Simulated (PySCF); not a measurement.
The vertical singlet excitations below were computed for one of the candidates. Method used: TDDFT CAM-B3LYP/def2-SVPD, vertical, gas phase, core orbitals frozen in the response (PySCF). Geometries: PBE0-D3(BJ)/def2-SVP, one conformer each.

```json
{"state": "S1", "E (eV)": "6.32", "f": "0.0083", "main configurations (H = HOMO, L = LUMO)": "H→L (74%), H→L+1 (13%)"}
{"state": "S2", "E (eV)": "6.92", "f": "0.014", "main configurations (H = HOMO, L = LUMO)": "H→L+1 (70%), H→L (10%)"}
{"state": "S3", "E (eV)": "7.36", "f": "0.014", "main configurations (H = HOMO, L = LUMO)": "H→L+3 (51%), H→L+4 (13%)"}
{"state": "S4", "E (eV)": "7.49", "f": "0.020", "main configurations (H = HOMO, L = LUMO)": "H→L+2 (52%), H→L+6 (10%), H→L+3 (10%)"}
{"state": "S5", "E (eV)": "7.58", "f": "0.018", "main configurations (H = HOMO, L = LUMO)": "H-1→L (47%), H→L+4 (12%), H-1→L+1 (10%)"}
{"state": "S6", "E (eV)": "7.67", "f": "0.013", "main configurations (H = HOMO, L = LUMO)": "H→L+5 (35%), H→L+4 (16%), H-1→L+1 (13%)"}
{"state": "S7", "E (eV)": "7.76", "f": "0.020", "main configurations (H = HOMO, L = LUMO)": "H-1→L+1 (61%), H-1→L (18%)"}
{"state": "S8", "E (eV)": "7.93", "f": "0.045", "main configurations (H = HOMO, L = LUMO)": "H→L+4 (38%), H→L+5 (25%), H-1→L+2 (8%)"}
{"state": "S9", "E (eV)": "8.02", "f": "0.025", "main configurations (H = HOMO, L = LUMO)": "H-1→L+2 (43%), H-1→L+3 (20%)"}
{"state": "S10", "E (eV)": "8.20", "f": "0.031", "main configurations (H = HOMO, L = LUMO)": "H-2→L (23%), H-1→L+3 (20%), H→L+6 (9%)"}
```

Orbital energies (eV): HOMO-3 -10.14, HOMO-2 -9.97, HOMO-1 -9.22, HOMO -8.39, LUMO 1.15, LUMO+1 1.41, LUMO+2 1.51.

Question: Which candidate is it? All have the formula C5H15NSi2.
A. `CC/C=C\[SiH2]N[SiH2]C`
B. `C/C=C/C[SiH2][SiH2]NC`
C. `CCC[Si@H]1CC[SiH2]N1`

Answer: C. Its S1, at 6.32 eV, is the highest among the candidates; the nearest of the others has S1 at 6.06 eV. S1 is HOMO→LUMO (74%), HOMO→LUMO+1 (13%). Löwdin shares by element: HOMO nitrogen 47%, silicon 21%, hydrogen 7% or more (atoms not listed hold the other 25%); LUMO silicon 39%, hydrogen 14% or more, nitrogen 6% (atoms not listed hold the other 41%). At the same level the other candidates give, for their lowest levels:
- `CC/C=C\[SiH2]N[SiH2]C`: 6.06 eV (f 0.024); 6.50 eV (f 0.009); 6.67 eV (f 0.523); 7.15 eV (f 0.020); 7.23 eV (f 0.002); T1 4.10 eV; HOMO -8.45, LUMO 0.69 eV
- `C/C=C/C[SiH2][SiH2]NC`: 5.50 eV (f 0.001); 6.30 eV (f 0.019); 6.37 eV (f 0.054); 6.37 eV (f 0.140); 6.66 eV (f 0.086); T1 4.12 eV; HOMO -7.85, LUMO 0.88 eV
Triplets come from the Tamm–Dancoff approximation.

Timing: 3 timed runs behind this (TDDFT CAM-B3LYP/def2-SVPD; inputs of 23 atoms) took 3.1 to 5.2 min of wall time each, on one thread of AMD EPYC 9R45 or Intel Xeon 6975P-C. The hosts were shared with other jobs.
